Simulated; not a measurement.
## A basis-limit estimate, worked out

An elementary step of CH$_{10}$BNSi, closed shell (BSiH₅ ([BH2][SiH3]) + CH₅N ([CH3][NH2]) → CH₆BN ([BH2][NH][CH3]) + SiH₄; bonds formed: Si2–H5; dative contacts that become bonds: B1–N6; bonds broken: B1–Si2, H5–N6). “Start” is the structure reached by relaxing down from the saddle towards the reactants; PBE0-D4/def2-TZVP structures. The saddle:

B1  (-0.807, -0.072, 0.516)
Si2  (0.582, -1.745, 0.908)
H3  (-1.461, -0.661, -0.306)
H4  (-1.261, 0.056, 1.620)
H5  (0.555, 0.033, 0.461)
N6  (-0.046, 1.185, -0.001)
C7  (0.028, 1.420, -1.422)
H8  (1.227, -2.355, -0.288)
H9  (1.623, -1.621, 1.969)
H10  (-0.486, -2.652, 1.396)
H11  (-0.120, 2.007, 0.574)
H12  (0.416, 0.525, -1.918)
H13  (-0.955, 1.634, -1.862)
H14  (0.707, 2.245, -1.649)
(Å)

Basis: def2-TZVPP and def2-QZVPP; cores frozen in the correlated methods.

Energies in eV:

| quantity | saddle | start |
| --- | --- | --- |
| Hartree–Fock, triple zeta (X = 3) | -11203.32201 | -11205.62923 |
| Hartree–Fock, quadruple zeta (X = 4) | -11203.74285 | -11206.03953 |
| MP2 correlation, X = 3 | -18.51629 | -18.07469 |
| MP2 correlation, X = 4 | -19.69454 | -19.23711 |
| CCSD(T) correlation, X = 3 | -20.80887 | -20.44261 |

Q: Work out the barrier at the basis limit: extrapolate Hartree–Fock as E(X) = E∞ + A exp(−7.88 √X) and the MP2 correlation as E(X) = E∞ + B X^−2.97 (the exponents that Neese and Valeev fitted for def2-TZVPP and QZVPP), then add CCSD(T) − MP2 in triple zeta.

A: Each step is linear, so take the differences first (saddle − start): Hartree–Fock 2.30722 (X = 3) and 2.29668 (X = 4); MP2 correlation -0.44160 and -0.45743; CCSD(T) correlation -0.36626.
Two points give E∞ = E(4) + w [E(4) − E(3)], with w = 1/(exp(7.88 (2 − √3)) − 1) = 0.1377 for Hartree–Fock and w = 1/((4/3)^2.97 − 1) = 0.7407 for the correlation.
Hartree–Fock: 2.29668 + 0.1377 × (-0.01054) = 2.2952 eV.
MP2 correlation: -0.45743 + 0.7407 × (-0.01583) = -0.4692 eV.
CCSD(T) − MP2: -0.36626 − (-0.44160) = 0.0753 eV.
Sum: 2.2952 + (-0.4692) + 0.0753 = 1.9013 eV, or 43.84 kcal/mol. Plain CCSD(T) in triple zeta gives 1.9410 eV, so the larger basis shifts the result by -0.0397 eV.

The T1 diagnostic stays at or below 0.013.

Labels in which every atom is bracketed show which atoms are joined, not bond orders.

For scale, one of the runs: CCSD(T)/def2-TZVPP, 275 basis functions, launched by `dft run in.yaml --threads 4 --pin off --events-out ev --progress --plain --max-ram 9574MiB`. Hardware: 4 CPU threads of an Arm Neoverse V1, shared host. Wall time 2.7 min; peak host memory 7.4 GiB.
